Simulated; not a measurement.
Results of a calculation; reference values are marked as such.
Effect of the nuclear size on neutral darmstadtium, [Rn] 5f14 6d9 7s1. Level of theory: Dirac Kohn-Sham, relativistic LDA (MacDonald-Vosko exchange, VWN5 correlation), spin-unpolarised, spherical densities, finite nucleus; open shells fill j = l - 1/2 first; Fermi nuclear charge, rms radius 6.05 fm (a radial shooting solver on a logarithmic mesh with Libxc functionals). The rms radius is varied about that value; shifts are against it.

rms radius (fm)  total energy shift (eV)  density at nucleus (e/bohr^3)  1s1/2 shift (meV)  2s1/2 shift (meV)  6s1/2 shift (meV)  6p1/2 shift (meV)  7s1/2 shift (meV)  6d5/2 shift (meV)  7p1/2 (empty) shift (meV)
5.0052                              -700                      3.371e+07            -250000             -52000               -251              -32.3              -25.6               4.79                     -0.722
5.7617                              -196                      2.978e+07             -70000             -14500              -70.1              -9.07              -7.16               1.34                     -0.204
6.0522                                 0                      2.852e+07              0.000              0.000              0.000              0.000              0.000              0.000                      0.000
6.5243                               321                      2.668e+07             115000              23800                115               14.9               11.7              -2.20                      0.336
6.7966                               507                      2.574e+07             181000              37600                181               23.6               18.5              -3.47                      0.533

Slopes of the eigenvalues against <r^2> in GHz/fm^2, as finite differences over the two radii next to the reference (eigenvalue slopes, not the field-shift constants of lines): 1s1/2 4770000, 2s1/2 988000, 6s1/2 4770, 6p1/2 619, 7s1/2 487, 6d5/2 -91.3, 7p1/2 (empty) 13.9.

Timing: 5 timed runs behind this took 0.22 s of wall time each, on one thread (processor not recorded).
